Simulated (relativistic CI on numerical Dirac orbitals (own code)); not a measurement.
**Cf77+: sensitivity of the levels to the model**

Base calculation: Dirac-Coulomb-Breit CI, KLI orbitals optimised for each configuration, QED by a radiative potential, unscaled Slater integrals.

CI space (outside the closed core [Ne]): 3s²3p⁶3d³, 3s²3p⁵3d⁴, 3s3p⁶3d⁴, 3s²3p⁶3d²4s, 3s²3p⁶3d²4p, 3s²3p⁶3d²4d, 3s²3p⁵3d³4s, 3s²3p⁶3d²4f, 3s²3p⁵3d³4p, 3s²3p⁶3d4s4p, 3s3p⁶3d³4s, 3s²3p⁶3d²5s, 3s²3p⁶3d²5p, 3s3p⁶3d³4p, 3s²3p⁶3d4p4d, 3p⁶3d⁴4p, 3s²3p⁶3d²5d, 3s²3p⁶3d²5f, 3s3p⁶3d²4s4p, 3p⁶3d⁵, 3p⁵3d⁶, 3p⁵3d⁵4s, 3s²3p⁶3d4s², 3s²3p⁶4s²4p, 3s²3p⁶4s²4d, 3s²3p⁶3d4s4d, 3s²3p⁶4s4p4d, 3s²3p⁶4s4d², 3s²3p⁵3d4s²4d, 3p⁶3d⁴4s, 3p⁵3d⁴4s², 3s²3p⁶3d4p², 3s²3p⁶4s4p², 3s²3p⁶4p³, 3s²3p⁶4p²4d, 3s²3p⁵3d4s4p², 3s3p⁶3d²4s², 3s3p⁶3d4s²4p, 3s3p⁶3d4s²4d. Double excitations out of closed p, d and f shells are left out; levels of such configurations are missing from the list, as are those of other unlisted configurations, and high levels can miss mixing partners. These lack a partner that the ground configuration has and come out too high: 3s²3p⁵3d³4p.

The lowest level and the first level of each name with at least 55 % of one term (blank where a level has no safe partner in the second run):

| Level | Base (eV) | Shift (eV) |
| --- | --- | --- |
| 3s²3p⁶3d³ ²D3/2 | 0.000 | 0.000 |
| 3s²3p⁶3d³ ⁴F5/2 | 262.708 | 0.000 |
| 3s²3p⁶3d³ ⁴F7/2 | 537.168 | 0.000 |
| 3s²3p⁶3d³ ²H11/2 | 555.777 | 0.000 |
| 3s²3p⁶3d³ ²F7/2 | 570.850 | 0.000 |
| 3s²3p⁵3d⁴ ²K°15/2 | 957.288 | +0.473 |
| 3s²3p⁵3d⁴ ²I°13/2 | 972.401 | +0.473 |

At this charge energies of transitions that change n are usually good to better than 1 %, and those within a shell (Δn = 0) to a few per cent.

Q: One thing was changed in a second run, which moved the levels as shown. Which?
A. configuration mixing switched off
B. P86 correlation estimate
C. only the first 3 configurations
D. Breit term removed
E. QED terms removed

A: B. P86 correlation estimate. A correlation estimate moves all levels of a configuration together before mixing; mixed levels move by a weighted share.

LS names give the leading component of a level, which can be under half, so a name can repeat, a term be missing and a line seem to break the LS rules.

Two timed runs behind this took 4.1 s of wall time each, on one thread of Arm Neoverse V1. The hosts were shared with other jobs, which can slow a run.
